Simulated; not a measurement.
Reactions of CH₅B₂N (`BC=NB`).

Calculated with an electronic-structure code (gas phase, PBE0-D4/def2-TZVP geometries, no zero-point term in ΔE). CBS: MP2 limit from def2 TZ/QZ plus the TZ coupled-cluster correction, frozen cores. This one scheme is used for every species, atoms too. Open shells (•) are unrestricted, without spin–orbit coupling. Spin–orbit coupling would lower the free atoms: a little for B, C. def2 core potentials past Kr. For Ge, Te outer-core shells are correlated without core-valence functions, so the limit isn't a true one: a few kJ/mol of doubt a bond, and 10 to 20 or more in all where bonds break to atoms. Scalar relativity is left out up to krypton. One conformer a species, not always the lowest.

Q: Order these by ΔE at CCSD(T)/CBS, lowest first. (An estimate is asked.)
A. `BC=NB` + `O[SiH2][GeH2][F]` → `BO[SiH2][GeH2][F]` + `BN=C`
B. `BC=NB` + `OB[SiH2][AlH2]` → `BOB[SiH2][AlH2]` + `BN=C`
C. `BC=NB` + HCl → `B/N=C\Cl` + BH₃
D. `BC=NB` → `NB1BC1`
E. `BC=NB` + `N[SiH2][TeH]` → `B[Te][SiH2]N` + `BN=C`
F. `BC=NB` + H₂O → `BN=CO` + BH₃
G. `BC=NB` + `N=C(O)Cl` → `BOC(=N)Cl` + `BN=C`
H. `BC=NB` → 2 B• + C• + 5 H• + N•

A: A (-129.1 kJ/mol), B (-107.7 kJ/mol), G (-96.1 kJ/mol), E (-69.7 kJ/mol), D (-15.1 kJ/mol), F (+31.1 kJ/mol), C (+51.5 kJ/mol), H (+3360.9 kJ/mol).

Largest T1 diagnostic: 0.017, for `BOB[SiH2][AlH2]`.

Wall times of runs on species here (2 to 12 atoms): PBE0-D4/def2-TZVP relaxation (16 runs), 0.65 s to 2.9 min each; PBE0-D4/def2-TZVP vibrational analysis (14 runs), 0.8 s to 3.9 min each. They ran on 2 to 4 threads of various AMD EPYC, Arm Neoverse and Intel Xeon processors (where recorded). Some hosts were shared, and the program was a development build.
